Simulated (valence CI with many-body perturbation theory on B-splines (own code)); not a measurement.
**E1 line list for At80+**

Method: valence CI with perturbative core correlation (CI+MBPT): three valence electrons over a frozen Dirac-Fock core [He], radial functions for each j: 11 s, 11 p, 10 d, 8 f, 5 g, 2 h, with the one-electron correlation potential Σ1, the two-electron term Σ2, the three-electron term Σ3, Breit, model QED; selected CI, second order for the rest, scaled by the run's own slope (own B-spline code, finite nucleus).

No measured spectrum was set against this ion. As an estimate, large intervals hold to a few tenths of a per cent, small ones and those within an open d or f shell to about a per cent.

Lines 201 to 250 of 576 in falling wavelength, among levels below 1677.1 Ry, chosen from the strongest by gf and those to the six lowest levels. Wavelengths and rates use the calculated energies. Electric multipoles are in the length gauge with retardation, E1 and E2 with the static RPA response of the core. Weak lines are less certain than strong ones. Lines between different terms over intervals too small for the method are left out, as are lines whose strength nearly cancels. The highest levels of a list are the least certain.

Levels are named by their leading jj configuration (3d3/2^4 stands for four electrons in 3d with j = 3/2), which in mixed levels can hold well under half, so a name can repeat and another be missing. Letters in brackets count levels of one name in rising energy.

```
λ vac (nm)                          Upper                       Lower   A (s⁻¹)  S (a.u.) with core polarisation  S without
    0.5071         (2s 2p1/2 5d3/2) J=1/2  (2s 2p1/2 4p1/2) J=1/2 [b]  3.53e+13                         4.55e-03   4.55e-03
    0.5052             (2s^2 5d3/2) J=3/2          (2s^2 4p1/2) J=1/2  4.12e+13                         1.05e-02   1.05e-02
    0.5050     (2s 2p1/2 5d3/2) J=3/2 [a]  (2s 2p1/2 4p1/2) J=1/2 [a]  4.04e+13                         1.03e-02   1.03e-02
    0.5047         (2s 2p1/2 5d3/2) J=5/2      (2s 2p1/2 4p1/2) J=3/2  4.04e+13                         1.54e-02   1.54e-02
    0.5041     (2s 2p1/2 5d3/2) J=3/2 [b]      (2s 2p1/2 4p1/2) J=3/2  1.80e+13                         4.54e-03   4.54e-03
    0.4993     (2s 2p1/2 5p3/2) J=3/2 [a]     (2s 2p1/2 4s) J=1/2 [a]  1.78e+13                         4.38e-03   4.38e-03
    0.4988             (2s^2 5p3/2) J=3/2             (2s^2 4s) J=1/2  1.83e+13                         4.49e-03   4.49e-03
    0.4987         (2s 2p1/2 5p3/2) J=5/2         (2s 2p1/2 4s) J=3/2  1.80e+13                         6.63e-03   6.63e-03
    0.4092          (2p3/2^2 3d5/2) J=7/2  (2s 2p3/2 3d5/2) J=5/2 [b]  9.66e+12                         2.61e-03   2.62e-03
    0.4084          (2p3/2^2 3p3/2) J=5/2  (2s 2p3/2 3p3/2) J=3/2 [b]  1.97e+13                         3.98e-03   3.98e-03
    0.4063          (2p3/2^2 3d5/2) J=9/2  (2s 2p3/2 3d5/2) J=7/2 [b]  2.61e+13                         8.64e-03   8.65e-03
    0.4063          (2p3/2^2 3d5/2) J=7/2  (2s 2p3/2 3d5/2) J=7/2 [b]  1.09e+13                         2.88e-03   2.88e-03
    0.4059             (2s 2p3/2^2) J=5/2          (2s^2 2p3/2) J=3/2  1.14e+13                         2.25e-03   2.26e-03
    0.4054          (2p3/2^2 3p3/2) J=7/2  (2s 2p3/2 3p3/2) J=5/2 [b]  3.55e+13                         9.33e-03   9.34e-03
    0.4047             (2p3/2^2 3s) J=5/2     (2s 2p3/2 3s) J=3/2 [b]  3.00e+13                         5.89e-03   5.90e-03
    0.4042          (2p3/2^2 3d3/2) J=7/2  (2s 2p3/2 3d3/2) J=5/2 [b]  3.04e+13                         7.94e-03   7.95e-03
    0.4040          (2p3/2^2 3p1/2) J=5/2  (2s 2p3/2 3p1/2) J=3/2 [b]  3.39e+13                         6.62e-03   6.62e-03
    0.4039          (2p3/2^2 3p1/2) J=3/2      (2s 2p3/2 3p1/2) J=1/2  2.87e+13                         3.73e-03   3.74e-03
    0.4035      (2p3/2^2 3d3/2) J=3/2 [a]  (2s 2p3/2 3d3/2) J=3/2 [b]  2.19e+13                         2.85e-03   2.85e-03
    0.4033          (2p3/2^2 3d3/2) J=5/2  (2s 2p3/2 3d3/2) J=3/2 [b]  2.43e+13                         4.71e-03   4.72e-03
    0.4026      (2p3/2^2 3d5/2) J=5/2 [a]  (2s 2p3/2 3d5/2) J=5/2 [b]  1.38e+13                         2.67e-03   2.67e-03
    0.4022      (2p3/2^2 3d5/2) J=5/2 [a]  (2s 2p3/2 3d5/2) J=3/2 [b]  1.57e+13                         3.02e-03   3.02e-03
    0.4020          (2p3/2^2 3d5/2) J=3/2  (2s 2p3/2 3d5/2) J=3/2 [b]  2.35e+13                         3.01e-03   3.01e-03
    0.4017          (2p1/2 2p3/2^2) J=3/2      (2s 2p1/2 2p3/2) J=1/2  2.93e+13                         3.74e-03   3.75e-03
    0.4016             (2p3/2^2 3s) J=3/2         (2s 2p3/2 3s) J=1/2  2.82e+13                         3.60e-03   3.61e-03
    0.4007      (2p3/2^2 3p3/2) J=3/2 [a]  (2s 2p3/2 3p3/2) J=1/2 [b]  2.95e+13                         3.75e-03   3.76e-03
    0.3990          (2p1/2 2p3/2^2) J=5/2  (2s 2p1/2 2p3/2) J=3/2 [b]  3.60e+13                         6.77e-03   6.78e-03
    0.3982  (2p1/2 2p3/2 3p3/2) J=3/2 [a]  (2s 2p1/2 3p3/2) J=3/2 [b]  1.86e+13                         2.32e-03   2.32e-03
    0.3982  (2p1/2 2p3/2 3d5/2) J=3/2 [a]      (2s 2p1/2 3d5/2) J=3/2  1.88e+13                         2.34e-03   2.34e-03
    0.3980  (2p1/2 2p3/2 3d5/2) J=5/2 [a]  (2s 2p1/2 3d5/2) J=5/2 [b]  1.46e+13                         2.72e-03   2.72e-03
    0.3972  (2p1/2 2p3/2 3d3/2) J=5/2 [a]      (2s 2p1/2 3d3/2) J=5/2  1.89e+13                         3.51e-03   3.51e-03
    0.3972     (2p1/2 2p3/2 3s) J=3/2 [b]     (2s 2p1/2 3s) J=1/2 [b]  2.76e+13                         3.42e-03   3.42e-03
    0.3972                (2p3/2^3) J=3/2          (2s 2p3/2^2) J=3/2  7.37e+13                         9.11e-03   9.12e-03
    0.3970      (2p1/2 2p3/2 3d5/2) J=9/2      (2s 2p1/2 3d5/2) J=7/2  3.13e+13                         9.66e-03   9.68e-03
    0.3968      (2p1/2 2p3/2 3p3/2) J=7/2      (2s 2p1/2 3p3/2) J=5/2  3.44e+13                         8.50e-03   8.51e-03
    0.3960      (2p3/2^2 3d5/2) J=5/2 [b]  (2s 2p3/2 3d5/2) J=5/2 [b]  2.06e+13                         3.79e-03   3.80e-03
    0.3957     (2s 2p3/2 3d5/2) J=7/2 [b]          (2s^2 3d5/2) J=5/2  4.02e+13                         9.84e-03   9.85e-03
    0.3956  (2p1/2 2p3/2 3d5/2) J=5/2 [b]      (2s 2p1/2 3d5/2) J=3/2  1.45e+13                         2.65e-03   2.66e-03
    0.3954      (2p3/2^2 3p3/2) J=3/2 [b]  (2s 2p3/2 3p3/2) J=3/2 [b]  3.95e+13                         4.82e-03   4.83e-03
    0.3953     (2s 2p3/2 3p3/2) J=5/2 [b]          (2s^2 3p3/2) J=3/2  4.71e+13                         8.61e-03   8.62e-03
    0.3953  (2p1/2 2p3/2 3d3/2) J=5/2 [b]  (2s 2p1/2 3d3/2) J=3/2 [b]  3.07e+13                         5.62e-03   5.62e-03
    0.3951      (2p1/2 2p3/2 3d3/2) J=7/2      (2s 2p1/2 3d3/2) J=5/2  3.14e+13                         7.66e-03   7.67e-03
    0.3950      (2p1/2 2p3/2 3p1/2) J=5/2      (2s 2p1/2 3p1/2) J=3/2  3.54e+13                         6.47e-03   6.48e-03
    0.3950  (2p1/2 2p3/2 3d5/2) J=7/2 [a]  (2s 2p1/2 3d5/2) J=5/2 [a]  2.63e+13                         6.40e-03   6.41e-03
    0.3948  (2p1/2 2p3/2 3p1/2) J=3/2 [b]  (2s 2p1/2 3p1/2) J=1/2 [b]  3.54e+13                         4.31e-03   4.31e-03
    0.3948  (2p1/2 2p3/2 3p3/2) J=5/2 [a]  (2s 2p1/2 3p3/2) J=3/2 [a]  2.52e+13                         4.60e-03   4.60e-03
    0.3947          (2p3/2^2 3p3/2) J=5/2  (2s 2p3/2 3p3/2) J=5/2 [a]  2.48e+13                         4.51e-03   4.52e-03
    0.3947  (2p1/2 2p3/2 3d5/2) J=7/2 [b]  (2s 2p1/2 3d5/2) J=5/2 [b]  1.63e+13                         3.95e-03   3.95e-03
    0.3943     (2s 2p3/2 3d3/2) J=3/2 [b]          (2s^2 3d3/2) J=3/2  4.80e+13                         5.81e-03   5.81e-03
    0.3942          (2p3/2^2 3d5/2) J=7/2  (2s 2p3/2 3d5/2) J=7/2 [a]  1.63e+13                         3.95e-03   3.95e-03
```

Run time: the run behind this took 77 s of wall time on one thread of Arm Neoverse V2. The host was shared with other jobs, which can slow a run.
